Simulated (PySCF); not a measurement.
**ThS₂, singlet: structure and spectrum**

Computed with B3LYP/[Th Stuttgart RSC 1997 with ECP60, S def2-SVP], scalar-relativistic core potentials, density fitting, no spin–orbit coupling, PySCF.

The structure is a minimum.

Coordinates in bohr (charge 0 multiplicity 1):
```
Th    0.0000    0.0000   -0.5518
S     3.7941    0.0000    2.0035
S    -3.7941    0.0000    2.0035
```

```
Point group                                                                   : C2v
Bond lengths                                                                  : Th–S 2.421 Å (×2)
Bond angles                                                                   : S–Th–S 112.1°
Principal quadrupole moments (Buckingham, traceless) about the centre of mass : -20.82, 5.58, 15.23 D Å
Principal polarisabilities                                                    : 62.3, 89.7, 125.7 bohr³
Dipole moment                                                                 : 7.96 D
Lowest empty level                                                            : -3.30 eV
Heat capacity Cp at 298.15 K                                                  : 52.9 J/(mol K)
Entropy at 298.15 K and 1 bar                                                 : 309.6 J/(mol K)
Zero-point energy                                                             : 5.9 kJ/mol
Rotational symmetry number                                                    : 2
Enthalpy at 298.15 K above 0 K                                                : 13.23 kJ/mol
Rotational constants                                                          : 0.1839, 0.0654, 0.04824 cm⁻¹
Highest occupied level                                                        : -5.93 eV
```

Harmonic modes (masses in u: Th 232.038, S 31.972):
```tsv
symmetry	ω (cm⁻¹)	IR (km/mol)	type
a1	105	4.0	bend
b2	433	123	stretch
a1	456	15.3	stretch
```

In C2v the vibrations span 2a1 + b2. Here b1 is antisymmetric to the molecular plane and b2 lies in it.

Charges (e):
```tsv
atom	Mulliken	Löwdin	polar tensor	Mayer order to Th1
Th1	0.39	-0.91	1.54	–
S2,3	-0.20	0.45	-0.77	2.60
```

Mulliken populations on Th1 (electrons outside its core potential): s 4.30, p 12.22, d 12.31, f 0.78.

Outer orbital energies (eV). occupied: -16.53, -16.05, -7.32, -6.99, -6.91, -6.59, -6.57, -5.93; empty: -3.30, -2.23, -2.15, -1.56.

Formally Th is in oxidation state +4, with 0 electrons left for the f, d and s shells; the Mulliken f population is 0.78.

Other isomers or separated fragments may lie lower. Spin–orbit coupling, left out here, can matter for elements this heavy.

The final relaxation and frequency run took about 2 core-minutes on a shared host.
